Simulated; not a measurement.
Species: the berkelium ion Bk2+. Configuration: [Rn] 5f7 6d1 7p1 (not the ground configuration). Method: Dirac Kohn-Sham, LDA (Slater exchange, Perdew-Wang correlation), spin-unpolarised, spherical densities, finite nucleus; open shells fill j = l - 1/2 first; Fermi nuclear charge, rms radius 5.82 fm (estimated from 0.836 A^(1/3) + 0.57 fm); computed with a radial shooting solver on a logarithmic mesh with Libxc functionals.

Radial electron density D(r) = 4 pi r^2 rho(r):

r (bohr)  D(r) (e/bohr)
0.0016            53.30
0.001878          63.40
0.002203          74.69
0.002586          87.01
0.003034          100.1
0.003561          113.3
0.004179          126.2
0.004904          137.8
0.005754          147.1
0.006753          153.1
0.007925          155.3
0.0093            153.5
0.011             148.1
0.01291           141.5
0.01515           136.3
0.01778           135.6
0.02086           141.8
0.02448           154.7
0.02873           171.3
0.03372           185.3
0.03957           190.2
0.04643           183.0
0.05449           168.1
0.06394           156.0
0.07504           157.2
0.08876           172.4
0.1042            186.0
0.1222            181.2
0.1434            155.7
0.1683            127.8
0.1975            119.3
0.2318            130.5
0.272             137.9
0.3192            122.1
0.3746            89.17
0.4396            61.07
0.5159            49.17
0.6055            46.41
0.7162            41.44
0.8405            32.68
0.9863            24.10
1.157             18.02
1.358             13.60
1.594             9.625
1.871             6.035
2.195             3.350
2.576             1.757
3.023            0.9770
3.547            0.5973
4.163            0.3577
4.924            0.1744
5.779           0.06702
6.782           0.01851
7.958          0.003483
9.339         0.0004223

D(r) has 4 maxima, at r = 0.00799, 0.0389, 0.109, 0.268 bohr, and minima at 0.0167, 0.0687, 0.193 bohr, inside which lie 2.09, 10.86, 30.30 electrons.

The calculation behind this took 0.23 s of wall time on one thread (processor not recorded).
